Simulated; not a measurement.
Someone proposes this structure and relaxes it. Hf(OH)4 (intended: SMILES [OH][Hf]([OH])([OH])[OH]), all coordinates scaled by 1.25.

```xyz
9

Hf     0.0281    -0.2824    -0.0561
O      1.8976    -0.5021    -1.4430
H      2.6704     0.4208    -1.3856
O      0.5880    -0.0004     2.1935
H      0.4254     1.1514     2.5146
O     -0.8290     1.7911    -0.7204
H     -1.2777     1.7511    -1.8389
O     -1.6247    -1.9319    -0.1734
H     -1.8781    -2.3977     0.9091
```
Charge 0, spin multiplicity 1.

Task: Describe the outcome of relaxing it with PBE0/def2-TZVP with def2 ECPs, restricted.

Result: After 25 energy evaluations the energy has fallen by 827.3 kJ/mol and it returns to the intended Hf(OH)4, with four OH groups on Hf. The stretched O–H bonds shorten: O2–H3 (1.21 → 0.95 Å), O4–H5 (1.21 → 0.95 Å), O6–H7 (1.21 → 0.95 Å), O8–H9 (1.21 → 0.95 Å). The end point (S4): minimum.

Final geometry:
```xyz
9

Hf    -0.0001    -0.0003     0.0000
O      1.5676    -0.4760    -1.0310
H      2.4947    -0.4808    -1.2429
O      0.5401     0.5271     1.7824
H      0.5109     1.0528     2.5744
O     -0.9206     1.4733    -0.8533
H     -1.5886     1.8771    -1.3965
O     -1.1878    -1.5254     0.1020
H     -1.4162    -2.4479     0.0647
```

Spin–orbit coupling is left out, which matters for heavy atoms. Bonds are judged by distance (1.2 times the sum of covalent radii, 1.32 for bridging hydrogen, 1.5 where pieces are held stiffly; atoms across a flat four-ring of two O, N, S or halogen bridges, and doubly bridged s-block atoms, are not joined).
